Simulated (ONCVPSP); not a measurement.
## Building the ONCV potential for lawrencium (LDA (Perdew-Wang 92), scalar-relativistic).

```
Element                 : Lr
Generator               : ONCVPSP 4.0.1
Type                    : optimised norm-conserving Vanderbilt (ONCV)
Functional              : LDA (Perdew-Wang 92)
Relativity              : scalar-relativistic
Frozen core             : [Xe] 4f14 5d10
Valence charge          : 25
Reference configuration : 5f14 6s2 6p6 7s2 7p1
Partial waves           : 6s+7s: rc 2.05 bohr, ncon 5, nbas 8, qcut 6.6 1/bohr, 2 projectors; 6p+7p: rc 2.05 bohr, ncon 3, nbas 7, qcut 6.6 1/bohr, 3 projectors, debl 1.6 Ha; d scattering state at 0.29 Ha: rc 2.00 bohr, ncon 4, nbas 7, qcut 4.7 1/bohr, 2 projectors, debl 1.3 Ha; 5f: rc 1.10 bohr, ncon 4, nbas 8, qcut 18.6 1/bohr, 1 projector
Local potential         : polynomial inside 0.90 bohr (lpopt 5, dvloc0 0 Ha)
Core correction         : Teter function, fcfact 4.75, rcfact 1.45
```

In the d channel the program set the typed energies aside and used 0.050, 1.350 Ha.

Results:

```json
{
  "Cutoffs needed": "107 Ha and 123 Ha (the cutoffs (Ha) at which the residual kinetic energy of the hardest occupied pseudo-wave falls to 1 and 0.1 mHa per electron)",
  "Ghost test": "ghosts flagged at negative energy: s at -471.3 eV, p at -74.9 eV; GHOST(+) flagged for d at 28.6 eV; a true bound ghost makes a file unfit for plane-wave use",
  "Configuration tests": "1 of 4 tests not solved or not reliable",
  "rms error of d²Exc/dni dnj": "3.45 mHa without and 0.88 mHa with the model core"
}
```

Generation and tests took about 7.6 s on one core of a shared server CPU.
